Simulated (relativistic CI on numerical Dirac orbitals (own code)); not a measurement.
Calculated at this level of theory: Dirac-Coulomb-Breit CI, orbitals from a KLI potential per configuration, model QED (radiative potential, 1s self-energy scaled to tabulated hydrogen-like ionisation energies), unscaled Slater integrals (own radial code, finite nucleus).

Configurations in the expansion: 1s2, 1s 2s, 1s 2p, 1s 3s, 1s 3p, 1s 3d, 1s 4s, 1s 4p, 1s 4d, 1s 4f, 1s 5s, 1s 5p, 1s 5d, 1s 5f, 1s 5g, 1s 6s, 1s 6p, 1s 6d, 2s2. Levels of other configurations are missing.

At this charge energies of transitions that change n are usually good to better than 1 %, and those within a shell (Δn = 0) to a few per cent.

Outline of the computed level scheme of Es XCVIII. Lowest level of each configuration: 1s2 1S_0 at 0 eV; 1s 2s 3S_1 at 114078 eV; 1s 2p 3P°_1 at 114221 eV; 1s 3s 3S_1 at 137228 eV; 1s 3p 3P°_1 at 137262 eV; 1s 3d 3D_2 at 139150 eV; 1s 4s 3S_1 at 145022 eV; 1s 4p 3P°_1 at 145035 eV; 1s 4d 3D_2 at 145819 eV.

Some strong electric-dipole decays among the lowest 27 levels: 1s 2p 1P°_1 → 1s2 1S_0 (6.6e+16 s⁻¹); 1s 2p 3P°_1 → 1s2 1S_0 (4.1e+16 s⁻¹); 1s 3p 1P°_1 → 1s2 1S_0 (1.9e+16 s⁻¹); 1s 3p 3P°_1 → 1s2 1S_0 (8.7e+15 s⁻¹); 1s 4p 1P°_1 → 1s2 1S_0 (8.1e+15 s⁻¹); 1s 3d 3D_2 → 1s 2p 3P°_1 (6.1e+15 s⁻¹); 1s 3d 3D_3 → 1s 2p 3P°_2 (5.8e+15 s⁻¹); 1s 3d 1D_2 → 1s 2p 1P°_1 (5.2e+15 s⁻¹).

LS names give the leading component of a level, which can be under half, so a name can repeat, a term be missing and a line seem to break the LS rules.

Timing: a run of the calculation behind this took 2.2 s (wall time) on one thread (processor not recorded).
